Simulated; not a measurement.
`[CH3][Al]([CH3])[TeH]` + `N[Si](O)(O)O` → `N[Si](O)(O)[TeH]` + `[CH3][Al]([CH3])[OH]`  (redistribution)

Computed with an electronic-structure code on PBE0-D4/def2-TZVP structures; ΔE is electronic, products minus reactants. CCSD(T)/CBS is the MP2 limit (def2-TZVPP, def2-QZVPP) plus CCSD(T) − MP2 in def2-TZVPP, frozen cores. DFT in def2-TZVPP. Elements past krypton have def2 core potentials. For Te outer-core shells are correlated without core-valence functions, which leaves a few kJ/mol of doubt a bond. Each species was taken in one conformer, which may not be the lowest.

`[CH3][Al]([CH3])[TeH]`:

Z-matrix (Å, degrees):
```
C
Al 1 1.950
H 1 1.095 2 110.7
H 1 1.095 2 110.3 3 -117.9
H 1 1.092 2 113.0 3 121.4
C 2 1.951 1 123.5 3 52.8
Te 2 2.542 1 119.9 3 -127.4
H 6 1.092 2 113.1 1 177.7
H 6 1.095 2 110.6 1 56.5
H 6 1.095 2 110.5 1 -61.4
H 7 1.657 2 91.7 1 0.5
```

`N[Si](O)(O)O`:

Cartesian coordinates in Å:
```
N -0.705 0.998 0.885
Si 0.091 -0.163 -0.062
O -0.810 -1.154 -1.010
O 0.844 -1.105 1.041
O 1.065 0.604 -1.138
H -1.077 0.738 1.783
H -1.232 1.744 0.463
H -0.789 -0.963 -1.948
H 1.007 -2.008 0.766
H 1.607 1.309 -0.781
```

`N[Si](O)(O)[TeH]`:

Cartesian coordinates in Å:
```
N 0.741 -0.992 0.863
Si 0.088 0.289 -0.042
O 0.612 -0.035 -1.560
O 0.562 1.730 0.575
Te -2.386 0.651 -0.016
H 0.515 -1.093 1.839
H 0.878 -1.884 0.416
H 0.138 0.409 -2.265
H 1.493 1.805 0.796
H -2.641 -0.878 -0.606
```

`[CH3][Al]([CH3])[OH]`:

```xyz
11

C    -0.474   -1.108    1.405
Al   -0.151    0.353    0.162
C     0.724    0.141   -1.572
O    -0.667    1.894    0.677
H     0.441   -1.675    1.605
H    -1.195   -1.823    0.992
H    -0.868   -0.752    2.359
H     1.805    0.293   -1.478
H     0.367    0.860   -2.316
H     0.581   -0.864   -1.980
H    -0.564    2.681    0.146
```

CCSD(T)/CBS gives +0.44 eV.

Question: Another level gave +0.48 eV. Which?
A. PBE-D4/def2-TZVPP
B. B97M-V/def2-TZVPP
C. BLYP-D4/def2-TZVPP
D. r2SCAN0-D4/def2-TZVPP

Answer: D. r2SCAN0-D4 0.48, B97M-V 0.40, PBE-D4 0.33, BLYP-D4 0.28 eV.

Largest T1 diagnostic among the species: 0.011.

From PBE to PBE0 (25 % exact exchange), in def2-TZVPP and without D4, ΔE moves by +0.09 eV. Leaving LDA and LC-ωPBE aside and taking each functional with its dispersion term where it has one, the values, not all of them listed here, spread over 0.20 eV, from BLYP-D4 to PBE-QIDH. LDA lies +0.05 eV from PBE without D4.

CCSD(T)/CBS has its own doubt, a few kJ/mol and more with outer-core shells, so smaller differences from it don't rank the levels.

Wall times of runs on species here (10 to 11 atoms): BLYP-D4/def2-TZVPP single point (4 runs), 0.7 to 4.6 s each on 2 to 4 threads; LC-wPBE/def2-TZVPP single point (2 runs), 2.6 to 3.6 s each on 4 threads; r2SCAN0-D4/def2-TZVPP single point (4 runs), 1.4 to 11 s each on 2 to 4 threads; B97M-V/def2-TZVPP single point (4 runs), 2.1 to 21 s each on 2 to 4 threads; PBE0-D4/def2-TZVP relaxation (4 runs), 17 s to 1.9 min each on 2 to 4 threads; CCSD(T)/def2-TZVPP single point (4 runs), 37 s to 6.7 min each on 2 to 4 threads. They ran on AMD EPYC 9R45 or Arm Neoverse V1 (where recorded). Some hosts were shared, and the program was a development build.
